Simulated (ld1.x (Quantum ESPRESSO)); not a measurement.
# PBE TM dataset for rhenium, fully relativistic all-electron reference.

The input file (ld1.x (Quantum ESPRESSO) 7.5):

```
&input
   title='Re', zed=75., rel=2, dft='PBE', iswitch=3,
   config='[Xe] 4f14 5d5 6s2 6p0', rel_dist='average',
   nld=7, rlderiv=1.85, eminld=-8.0, emaxld=5.0, deld=0.04
 /
 &inputp
   pseudotype=2, tm=.true., lloc=0,
   nlcc=.true.,
   file_pseudopw='Re.UPF', file_wfcaegen='ae.wfc', file_wfcncgen='nc.wfc', file_beta='beta', file_chi='chi'
 /
4
5P  2  1   6.00   0.00  1.55  1.55  0.0
5D  3  2   5.00   0.00  1.70  1.70  0.0
4F  4  3  14.00   0.00  0.70  0.70  0.0
5S  1  0   2.00   0.00  1.00  1.00  0.0
 &test
   configts(1)='4f14 5s2 5p6 5d5 6s2 6p0'
 /
```

Command:

```bash
ld1.x < Re.in > Re.out
```

The program printed (shortened: banner, matrices, multipoles, cross overlaps and the repeated all-electron block are left out):

```
Program LD1 v.7.5
     --------------------------- All-electron run ----------------------------

     Re
     dirac relativistic calculation

     atomic number is 75.00
     dft =PBE   lsd =0 sic =0 latt =0  beta=0.20 tr2=1.0E-14
     Exchange-correlation= PBE
                           (   1   4   3   4   0   0   0)
     mesh =1275 r(mesh) = 100.23444 a.u. xmin = -7.00 dx = 0.01250
     1 Ry =  13.60569312 eV, c = 137.03599908

     n l j   nl                  e(Ry)          e(Ha)          e(eV)
     Spin orbit split results
     1 0 0.5 1S 1( 2.00)     -5259.8009     -2629.9004    -71563.2368
     2 0 0.5 2S 1( 2.00)      -911.2838      -455.6419    -12398.6479
     2 1 0.5 2P 1( 2.00)      -871.8493      -435.9246    -11862.1139
     2 1 1.5 2P 1( 4.00)      -766.0217      -383.0109    -10422.2563
     3 0 0.5 3S 1( 2.00)      -210.9619      -105.4810     -2870.2832
     3 1 0.5 3P 1( 2.00)      -193.3868       -96.6934     -2631.1612
     3 1 1.5 3P 1( 4.00)      -170.4042       -85.2021     -2318.4673
     4 0 0.5 4S 1( 2.00)       -44.0235       -22.0117      -598.9696
     4 1 0.5 4P 1( 2.00)       -36.6949       -18.3474      -499.2591
     4 1 1.5 4P 1( 4.00)       -31.3336       -15.6668      -426.3156
     3 2 1.5 3D 1( 4.00)      -140.9406       -70.4703     -1917.5951
     3 2 2.5 3D 1( 6.00)      -135.9528       -67.9764     -1849.7321
     5 0 0.5 5S 1( 2.00)        -6.2512        -3.1256       -85.0513
     5 1 0.5 5P 1( 2.00)        -4.0379        -2.0190       -54.9387
     5 1 1.5 5P 1( 4.00)        -3.2309        -1.6155       -43.9591
     4 2 1.5 4D 1( 4.00)       -19.3164        -9.6582      -262.8130
     4 2 2.5 4D 1( 6.00)       -18.3260        -9.1630      -249.3381
     4 3 2.5 4F 1( 6.00)        -3.2039        -1.6020       -43.5918
     4 3 3.5 4F 1( 8.00)        -3.0194        -1.5097       -41.0804
     5 2 1.5 5D 1( 2.00)        -0.4344        -0.2172        -5.9103
     5 2 2.5 5D 1( 3.00)        -0.3696        -0.1848        -5.0283
     6 0 0.5 6S 1( 2.00)        -0.4372        -0.2186        -5.9490
     6 1 0.5 6P 1( 0.00)        -0.1255        -0.0627        -1.7074
     6 1 1.5 6P 1( 0.00)        -0.0876        -0.0438        -1.1915
     Averaged results
     1 0     1S 1( 2.00)     -5259.8009     -2629.9004    -71563.2368
     2 0     2S 1( 2.00)      -911.2838      -455.6419    -12398.6479
     2 1     2P 1( 6.00)      -801.2976      -400.6488    -10902.2088
     3 0     3S 1( 2.00)      -210.9619      -105.4810     -2870.2832
     3 1     3P 1( 6.00)      -178.0651       -89.0325     -2422.6986
     4 0     4S 1( 2.00)       -44.0235       -22.0117      -598.9696
     4 1     4P 1( 6.00)       -33.1207       -16.5604      -450.6301
     3 2     3D 1(10.00)      -137.9479       -68.9740     -1876.8773
     5 0     5S 1( 2.00)        -6.2512        -3.1256       -85.0513
     5 1     5P 1( 6.00)        -3.4999        -1.7500       -47.6190
     4 2     4D 1(10.00)       -18.7222        -9.3611      -254.7280
     4 3     4F 1(14.00)        -3.0985        -1.5492       -42.1567
     5 2     5D 1( 5.00)        -0.3955        -0.1978        -5.3811
     6 0     6S 1( 2.00)        -0.4372        -0.2186        -5.9490
     6 1     6P 1( 0.00)        -0.1002        -0.0501        -1.3635

     final scf error:  6.3E-15 reached in  28 iterations

     Etot =  -33435.567567 Ry,  -16717.783783 Ha, -454914.071707 eV

     Ekin =   37821.397676 Ry,   18910.698838 Ha,  514586.330262 eV
     Encl =  -83658.536991 Ry,  -41829.268495 Ha,-1138232.381414 eV
     Eh   =   13067.403076 Ry,    6533.701538 Ha,  177791.076165 eV
     Exc  =    -665.831328 Ry,    -332.915664 Ha,   -9059.096719 eV

     normalization and overlap integrals

     s(1S/1S) =  1.000000  <r> =   0.0180  <r2> =    0.0004  r(max) =   0.0112
     s(2S/2S) =  1.000000  <r> =   0.0756  <r2> =    0.0068  r(max) =   0.0644
     s(2P/2P) =  1.000000  <r> =   0.0625  <r2> =    0.0049  r(max) =   0.0483
     s(2P/2P) =  1.000000  <r> =   0.0705  <r2> =    0.0061  r(max) =   0.0547
     s(3S/3S) =  1.000000  <r> =   0.1969  <r2> =    0.0445  r(max) =   0.1818
     s(3P/3P) =  1.000000  <r> =   0.1870  <r2> =    0.0408  r(max) =   0.1708
     s(3P/3P) =  1.000000  <r> =   0.2019  <r2> =    0.0473  r(max) =   0.1841
     s(4S/4S) =  1.000000  <r> =   0.4404  <r2> =    0.2192  r(max) =   0.4148
     s(4P/4P) =  1.000000  <r> =   0.4450  <r2> =    0.2256  r(max) =   0.4148
     s(4P/4P) =  1.000000  <r> =   0.4784  <r2> =    0.2605  r(max) =   0.4415
     s(3D/3D) =  1.000000  <r> =   0.1765  <r2> =    0.0366  r(max) =   0.1451
     s(3D/3D) =  1.000000  <r> =   0.1811  <r2> =    0.0384  r(max) =   0.1488
     s(5S/5S) =  1.000000  <r> =   1.0365  <r2> =    1.2073  r(max) =   0.9347
     s(5P/5P) =  1.000000  <r> =   1.1373  <r2> =    1.4656  r(max) =   1.0075
     s(5P/5P) =  1.000000  <r> =   1.2400  <r2> =    1.7446  r(max) =   1.0860
     s(4D/4D) =  1.000000  <r> =   0.4934  <r2> =    0.2822  r(max) =   0.4361
     s(4D/4D) =  1.000000  <r> =   0.5048  <r2> =    0.2952  r(max) =   0.4471
     s(4F/4F) =  1.000000  <r> =   0.5761  <r2> =    0.4128  r(max) =   0.4148
     s(4F/4F) =  1.000000  <r> =   0.5849  <r2> =    0.4261  r(max) =   0.4200
     s(5D/5D) =  1.000000  <r> =   1.8812  <r2> =    4.2967  r(max) =   1.3945
     s(5D/5D) =  1.000000  <r> =   1.9719  <r2> =    4.7494  r(max) =   1.4478
     s(6S/6S) =  1.000000  <r> =   3.0724  <r2> =   10.8071  r(max) =   2.5728
     s(6P/6P) =  1.000000  <r> =   4.3394  <r2> =   22.2179  r(max) =   3.3452
     s(6P/6P) =  1.000000  <r> =   4.9333  <r2> =   28.7998  r(max) =   3.7906

     ------------------------ End of All-electron run ------------------------

     --------------------- Generating NC pseudopotential ---------------------

      Generating local pot.: lloc=0, matching radius rcloc =   1.0000

      Computing core charge for nlcc:

       r > 0.30 : true rho core
       r < 0.30 : rho core = a sin(br)/r    a= 166.24  b=   6.82

      Integrated core pseudo-charge :  25.83

     Fully relativistic calculation: |psi|^2

     Wfc 5P LC norm =  0.99962174 SC norm =  0.00037777 missing  0.00000049

     Wfc 5P LC norm =  0.99967805 SC norm =  0.00031907 missing  0.00000288

     Wfc 5D LC norm =  0.99985306 SC norm =  0.00014675 missing  0.00000020

     Wfc 5D LC norm =  0.99986511 SC norm =  0.00012258 missing  0.00001231

     Wfc 4F LC norm =  0.99894831 SC norm =  0.00105169 missing  0.00000001

     Wfc 4F LC norm =  0.99897125 SC norm =  0.00102858 missing  0.00000017

      Wfc   5P  rcut= 1.541  Using Troullier-Martins method

      Wfc   5P  rcut= 1.541  Using Troullier-Martins method

      Wfc   5D  rcut= 1.703  Using Troullier-Martins method

      Wfc   5D  rcut= 1.703  Using Troullier-Martins method

      Wfc   4F  rcut= 0.692  Using Troullier-Martins method

      Wfc   4F  rcut= 0.692  Using Troullier-Martins method

     ------------------- End of pseudopotential generation -------------------

     Computing logarithmic derivative in   1.84740

       Warning: n=4, l=3 expected 0 nodes, found 1
       Setting wfc to zero for this iteration
       (This warning will only be printed once per wavefunction)

       Warning: n=3, l=1 expected 1 nodes, found 2
       Setting wfc to zero for this iteration
       (This warning will only be printed once per wavefunction)

     Computing logarithmic derivative in   1.84740
     Computing the partial wave expansion
       no projector for channel:   0
     R is outside the sphere for l=    1 j= 0.50
     R is outside the sphere for l=    1 j= 1.50
     R is outside the sphere for l=    2 j= 1.50
     R is outside the sphere for l=    2 j= 2.50
     R is outside the sphere for l=    3 j= 2.50
     R is outside the sphere for l=    3 j= 3.50

     ---------------------- Testing the pseudopotential ----------------------

     Re
     dirac relativistic calculation

     atomic number is 75.00   valence charge is 29.00
     dft =PBE   lsd =0 sic =0 latt =0  beta=0.20 tr2=1.0E-14
     mesh =1275 r(mesh) = 100.23444 xmin = -7.00 dx = 0.01250

     n l  j  nl             e AE (Ry)       e PS (Ry)    De AE-PS (Ry)
     4 3 2.5 4F   1( 6.00)       -3.20394       -3.20286       -0.00108
     4 3 3.5 4F   1( 8.00)       -3.01935       -3.01966        0.00031
     1 0 0.5 5S   1( 2.00)       -6.25116       -6.25130        0.00014
     2 1 0.5 5P   1( 2.00)       -4.03792       -4.03793        0.00000
     2 1 1.5 5P   1( 4.00)       -3.23094       -3.23096        0.00002
     3 2 1.5 5D   1( 2.00)       -0.43440       -0.43438       -0.00002
     3 2 2.5 5D   1( 3.00)       -0.36957       -0.36958        0.00001
     2 0 0.5 6S   1( 2.00)       -0.43724       -0.44376        0.00652  !
     3 1 0.5 6P   1( 0.00)       -0.12549       -0.12549        0.00000
     3 1 1.5 6P   1( 0.00)       -0.08758       -0.08894        0.00136

     eps = 4.7E-15  iter = 35

     Etot =  -33435.567567 Ry,  -16717.783783 Ha, -454914.071707 eV
     Etotps =  -922.852392 Ry,    -461.426196 Ha,  -12556.046440 eV

     Ekin =    1017.162951 Ry,     508.581475 Ha,   13839.206966 eV
     Encl =   -1463.284468 Ry,    -731.642234 Ha,  -19908.999426 eV
     Ehrt =     748.119418 Ry,     374.059709 Ha,   10178.683220 eV
     Ecxc =    -195.319370 Ry,     -97.659685 Ha,   -2657.455409 eV
     (Ecc =    -105.450833 Ry,     -52.725416 Ha,   -1434.731672 eV)
     Epseu=   -1029.530922 Ry,    -514.765461 Ha,  -14007.481791 eV

     ---------------------- End of pseudopotential test ----------------------
```

A Bessel basis up to 400 Ry misses an occupied level by 3.31 Ry, so cutoffs and ghosts were not judged. ld1.x takes every shell without a wave as core, so the model core holds the 6s electrons as well and exchange and correlation see them twice. This cancels in the reference configuration, but the file is broken for other ones, and its errors say nothing about a proper core correction.

Generation and configuration tests took about 6 s on one core of a shared server CPU.

Transferability test of the new file with ld1.x, input:

```
&input
   title='Re', zed=75., rel=2, dft='PBE', iswitch=2,
   config='[Xe] 4f14 5d5 6s2 6p0', rel_dist='average'
 /
 &test
   file_pseudo='Re.UPF', nconf=8,
   configts(1)='4f14 5s2 5p6 5d5 6s2 6p0',
   configts(2)='4f14 5s2 5p6 5d5 6s1 6p0',
   configts(3)='4f14 5s2 5p6 5d5 6s0 6p0',
   configts(4)='4f14 5s2 5p6 5d4 6s0 6p0',
   configts(5)='4f13 5s2 5p6 5d5 6s2 6p0',
   configts(6)='4f14 5s2 5p6 5d6 6s0 6p0',
   configts(7)='4f14 5s2 5p6 5d6 6s1 6p0',
   configts(8)='4f13 5s2 5p6 5d6 6s1 6p0'
 /
```

```bash
ld1.x < Re.test.in > Re.test.out
```

Pseudopotential blocks of its output, shortened (energy terms left out; the distinct warnings before each block abridged to one line each):

```
     BEWARE! Errors in PS-KS equations
     Warning: n=3, l=1 expected 1 nodes, found 2
     Warning: n=4, l=3 expected 0 nodes, found 1
     ---------------------- Testing the pseudopotential ----------------------

     n l  j  nl             e AE (Ry)       e PS (Ry)    De AE-PS (Ry)
     4 3 2.5 4F   1( 6.00)       -3.20394       -3.20286       -0.00108
     4 3 3.5 4F   1( 8.00)       -3.01935       -3.01966        0.00031
     1 0 0.5 5S   1( 2.00)       -6.25116       -6.25130        0.00014
     2 1 0.5 5P   1( 2.00)       -4.03792       -4.03793        0.00000
     2 1 1.5 5P   1( 4.00)       -3.23094       -3.23096        0.00002
     3 2 1.5 5D   1( 2.00)       -0.43440       -0.43438       -0.00002
     3 2 2.5 5D   1( 3.00)       -0.36957       -0.36958        0.00001
     2 0 0.5 6S   1( 2.00)       -0.43724       -0.44376        0.00652  !
     3 1 0.5 6P   1( 0.00)       -0.12549       -0.12549        0.00000
     3 1 1.5 6P   1( 0.00)       -0.08758       -0.08894        0.00136

     eps = 4.9E-15  iter = 22

     Etot =  -33435.567567 Ry,  -16717.783783 Ha, -454914.071707 eV
     Etotps =  -922.852389 Ry,    -461.426195 Ha,  -12556.046405 eV

     ---------------------- End of pseudopotential test ----------------------

          BEWARE! Errors in PS-KS equations
     ---------------------- Testing the pseudopotential ----------------------

     n l  j  nl             e AE (Ry)       e PS (Ry)    De AE-PS (Ry)
     4 3 2.5 4F   1( 6.00)       -3.77375       -3.78969        0.01594  !
     4 3 3.5 4F   1( 8.00)       -3.58916       -3.60643        0.01727  !
     1 0 0.5 5S   1( 2.00)       -6.82185       -6.83543        0.01358  !
     2 1 0.5 5P   1( 2.00)       -4.60988       -4.62303        0.01314  !
     2 1 1.5 5P   1( 4.00)       -3.80389       -3.81647        0.01258  !
     3 2 1.5 5D   1( 2.00)       -0.99254       -1.00527        0.01273  !
     3 2 2.5 5D   1( 3.00)       -0.92431       -0.93723        0.01292  !
     2 0 0.5 6S   1( 1.00)       -0.93223       -0.95711        0.02488  !
     3 1 0.5 6P   1( 0.00)       -0.55869       -0.55869        0.00000
     3 1 1.5 6P   1( 0.00)       -0.49540       -0.51546        0.02007  !

     eps = 2.1E-15  iter = 17

     Etot =  -33434.887364 Ry,  -16717.443682 Ha, -454904.817082 eV
     Etotps =  -922.156897 Ry,    -461.078448 Ha,  -12546.583747 eV
     dEtot_ae =       0.680202 Ry
     dEtot_ps =       0.695492 Ry,   Delta E=      -0.015290 Ry

     ---------------------- End of pseudopotential test ----------------------

          ---------------------- Testing the pseudopotential ----------------------

     n l  j  nl             e AE (Ry)       e PS (Ry)    De AE-PS (Ry)
     4 3 2.5 4F   1( 6.00)       -4.42382       -4.45682        0.03300  !
     4 3 3.5 4F   1( 8.00)       -4.23921       -4.27346        0.03426  !
     1 0 0.5 5S   1( 2.00)       -7.47130       -7.49780        0.02650  !
     2 1 0.5 5P   1( 2.00)       -5.25954       -5.28544        0.02590  !
     2 1 1.5 5P   1( 4.00)       -4.45321       -4.47805        0.02484  !
     3 2 1.5 5D   1( 2.00)       -1.61709       -1.64345        0.02636  !
     3 2 2.5 5D   1( 3.00)       -1.54483       -1.57161        0.02679  !
     2 0 0.5 6S   1( 0.00)       -1.47456       -1.52101        0.04645  !
     3 1 0.5 6P   1( 0.00)       -1.04708       -1.04708        0.00000
     3 1 1.5 6P   1( 0.00)       -0.96073       -1.00507        0.04434  !

     eps = 2.3E-15  iter = 17

     Etot =  -33433.687508 Ry,  -16716.843754 Ha, -454888.492203 eV
     Etotps =  -920.921420 Ry,    -460.460710 Ha,  -12529.774225 eV
     dEtot_ae =       1.880059 Ry
     dEtot_ps =       1.930970 Ry,   Delta E=      -0.050911 Ry

     ---------------------- End of pseudopotential test ----------------------

          BEWARE! Errors in PS-KS equations
     ---------------------- Testing the pseudopotential ----------------------

     n l  j  nl             e AE (Ry)       e PS (Ry)    De AE-PS (Ry)
     4 3 2.5 4F   1( 6.00)       -5.40353       -5.42899        0.02545  !
     4 3 3.5 4F   1( 8.00)       -5.21872       -5.24559        0.02687  !
     1 0 0.5 5S   1( 2.00)       -8.43712       -8.46317        0.02605  !
     2 1 0.5 5P   1( 2.00)       -6.21379       -6.23965        0.02586  !
     2 1 1.5 5P   1( 4.00)       -5.39459       -5.42019        0.02559  !
     3 2 1.5 5D   1( 1.60)       -2.47706       -2.50665        0.02959  !
     3 2 2.5 5D   1( 2.40)       -2.39551       -2.42574        0.03023  !
     2 0 0.5 6S   1( 0.00)       -2.16024       -2.21882        0.05858  !
     3 1 0.5 6P   1( 0.00)       -1.66220       -1.66220        0.00000
     3 1 1.5 6P   1( 0.00)       -1.54533       -1.60535        0.06002  !

     eps = 8.6E-15  iter = 19

     Etot =  -33431.694293 Ry,  -16715.847147 Ha, -454861.373133 eV
     Etotps =  -918.899698 Ry,    -459.449849 Ha,  -12502.267300 eV
     dEtot_ae =       3.873274 Ry
     dEtot_ps =       3.952691 Ry,   Delta E=      -0.079418 Ry

     ---------------------- End of pseudopotential test ----------------------

          BEWARE! Errors in PS-KS equations
     ---------------------- Testing the pseudopotential ----------------------

     n l  j  nl             e AE (Ry)       e PS (Ry)    De AE-PS (Ry)
     4 3 2.5 4F   1( 5.57)       -4.72237       -4.72359        0.00122
     4 3 3.5 4F   1( 7.43)       -4.53046       -4.53223        0.00177
     1 0 0.5 5S   1( 2.00)       -7.35059       -7.32536       -0.02522  !
     2 1 0.5 5P   1( 2.00)       -5.08219       -5.09383        0.01164  !
     2 1 1.5 5P   1( 4.00)       -4.22341       -4.21304       -0.01037  !
     3 2 1.5 5D   1( 2.00)       -1.24636       -1.24073       -0.00563  !
     3 2 2.5 5D   1( 3.00)       -1.16365       -1.15855       -0.00510  !
     2 0 0.5 6S   1( 2.00)       -1.02761       -1.04901        0.02140  !
     3 1 0.5 6P   1( 0.00)       -0.61831       -0.61831        0.00000
     3 1 1.5 6P   1( 0.00)       -0.54436       -0.56038        0.01602  !

     eps = 6.4E-15  iter = 15

     Etot =  -33431.733021 Ry,  -16715.866510 Ha, -454861.900049 eV
     Etotps =  -919.007006 Ry,    -459.503503 Ha,  -12503.727302 eV
     dEtot_ae =       3.834546 Ry
     dEtot_ps =       3.845383 Ry,   Delta E=      -0.010837 Ry

     ---------------------- End of pseudopotential test ----------------------

          BEWARE! Errors in PS-KS equations
     ---------------------- Testing the pseudopotential ----------------------

     n l  j  nl             e AE (Ry)       e PS (Ry)    De AE-PS (Ry)
     4 3 2.5 4F   1( 6.00)       -3.57813       -3.61082        0.03269  !
     4 3 3.5 4F   1( 8.00)       -3.39360       -3.42747        0.03387  !
     1 0 0.5 5S   1( 2.00)       -6.63145       -6.65426        0.02281  !
     2 1 0.5 5P   1( 2.00)       -4.42673       -4.44890        0.02218  !
     2 1 1.5 5P   1( 4.00)       -3.62858       -3.64932        0.02074  !
     3 2 1.5 5D   1( 2.40)       -0.86238       -0.88231        0.01993  !
     3 2 2.5 5D   1( 3.60)       -0.79904       -0.81916        0.02012  !
     2 0 0.5 6S   1( 0.00)       -0.86384       -0.89563        0.03179  !
     3 1 0.5 6P   1( 0.00)       -0.51211       -0.51211        0.00000
     3 1 1.5 6P   1( 0.00)       -0.45583       -0.48225        0.02642  !

     eps = 9.4E-15  iter = 16

     Etot =  -33434.876638 Ry,  -16717.438319 Ha, -454904.671142 eV
     Etotps =  -922.134215 Ry,    -461.067108 Ha,  -12546.275149 eV
     dEtot_ae =       0.690929 Ry
     dEtot_ps =       0.718174 Ry,   Delta E=      -0.027245 Ry

     ---------------------- End of pseudopotential test ----------------------

          BEWARE! Errors in PS-KS equations
     ---------------------- Testing the pseudopotential ----------------------

     n l  j  nl             e AE (Ry)       e PS (Ry)    De AE-PS (Ry)
     4 3 2.5 4F   1( 6.00)       -3.04199       -3.05368        0.01169  !
     4 3 3.5 4F   1( 8.00)       -2.85745       -2.87040        0.01295  !
     1 0 0.5 5S   1( 2.00)       -6.09336       -6.09972        0.00636  !
     2 1 0.5 5P   1( 2.00)       -3.88636       -3.89246        0.00610  !
     2 1 1.5 5P   1( 4.00)       -3.08616       -3.09152        0.00537  !
     3 2 1.5 5D   1( 2.40)       -0.33192       -0.33621        0.00430
     3 2 2.5 5D   1( 3.60)       -0.27216       -0.27645        0.00429
     2 0 0.5 6S   1( 1.00)       -0.39015       -0.40071        0.01056  !
     3 1 0.5 6P   1( 0.00)       -0.10218       -0.10218        0.00000
     3 1 1.5 6P   1( 0.00)       -0.07086       -0.07447        0.00361

     eps = 7.6E-15  iter = 21

     Etot =  -33435.498736 Ry,  -16717.749368 Ha, -454913.135218 eV
     Etotps =  -922.777164 Ry,    -461.388582 Ha,  -12555.022916 eV
     dEtot_ae =       0.068831 Ry
     dEtot_ps =       0.075225 Ry,   Delta E=      -0.006394 Ry

     ---------------------- End of pseudopotential test ----------------------

          BEWARE! Errors in PS-KS equations
     ---------------------- Testing the pseudopotential ----------------------

     n l  j  nl             e AE (Ry)       e PS (Ry)    De AE-PS (Ry)
     4 3 2.5 4F   1( 5.57)       -4.49046       -4.51745        0.02699  !
     4 3 3.5 4F   1( 7.43)       -4.29866       -4.32597        0.02732  !
     1 0 0.5 5S   1( 2.00)       -7.12921       -7.11805       -0.01116  !
     2 1 0.5 5P   1( 2.00)       -4.86958       -4.89481        0.02523  !
     2 1 1.5 5P   1( 4.00)       -4.02041       -4.02223        0.00182
     3 2 1.5 5D   1( 2.40)       -1.09087       -1.09563        0.00476
     3 2 2.5 5D   1( 3.60)       -1.01349       -1.01867        0.00517  !
     2 0 0.5 6S   1( 1.00)       -0.95098       -0.98010        0.02912  !
     3 1 0.5 6P   1( 0.00)       -0.56628       -0.56628        0.00000
     3 1 1.5 6P   1( 0.00)       -0.50081       -0.52352        0.02270  !

     eps = 1.8E-15  iter = 24

     Etot =  -33431.863704 Ry,  -16715.931852 Ha, -454863.678086 eV
     Etotps =  -919.112272 Ry,    -459.556136 Ha,  -12505.159513 eV
     dEtot_ae =       3.703863 Ry
     dEtot_ps =       3.740118 Ry,   Delta E=      -0.036255 Ry

     ---------------------- End of pseudopotential test ----------------------
```
